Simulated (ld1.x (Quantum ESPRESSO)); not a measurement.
## Scattering properties, TM potential for Sr (Z = 38)

- Element: Sr (Z = 38)
- Generator: ld1.x (Quantum ESPRESSO) 7.5
- Type: norm-conserving Troullier–Martins (Kleinman–Bylander form)
- Functional: PBE
- Relativity: scalar-relativistic
- Frozen core: [Kr]
- Valence charge: 2
- Reference configuration: 4d0 5s2 5p0
- Partial waves: 5s (bound): rc 3.45 bohr; 5p (bound, empty): rc 3.85 bohr; 4d (bound, empty): rc 3.35 bohr
- Local potential: all-electron potential smoothed inside 3.35 bohr (lloc = -1)
- Core correction: none

The phase is arctan(r·u′/u) with u = r·R(r), unwrapped; energies in Ry, scanned from -2 to 5 Ry. A pole is an energy at which the radial function vanishes at the test radius. The pseudo phase is shifted by a multiple of π to meet the all-electron one at the reference energy, and phase errors are pseudo minus all-electron; the curves can meet again beyond the range given. Levels narrower than the energy grid can be missing from the lists of poles.

```csv
channel,radius (bohr),reference energy (Ry),"poles, all-electron","poles, pseudo",unbroken range about the reference energy with phases within 0.05 rad,phase error 1 Ry above the reference energy (rad)
s,4.18,-0.26,"0.45, 3.76","0.36, 1.01, 3.91",below 0.4,-2.075
p,4.18,-0.09,"-1.66, 1.04, 4.49","0.71, 2.13",-1.6 to 0.3,-0.190
d,4.18,-0.09,"0.12, 2.25","0.13, 2.57",below 0.6,+0.273
```

Phases in the s channel:

| E (Ry) | all-electron | pseudo |
| --- | --- | --- |
| -2.00 | 1.377 | 1.376 |
| -1.52 | 1.335 | 1.334 |
| -1.04 | 1.249 | 1.246 |
| -0.56 | 0.913 | 0.909 |
| -0.08 | -1.148 | -1.153 |
| 0.40 | -1.553 | -1.595 |
| 0.88 | -1.689 | -4.619 |
| 1.36 | -1.864 | -4.834 |
| 1.84 | -2.806 | -5.056 |
| 2.32 | -4.376 | -6.761 |
| 2.80 | -4.586 | -7.636 |
| 3.28 | -4.664 | -7.774 |
| 3.76 | -4.712 | -7.838 |
| 4.24 | -4.753 | -7.888 |
| 4.72 | -4.800 | -7.948 |

Run time: the run behind this took 2.7 s of wall time on one thread (processor not recorded).
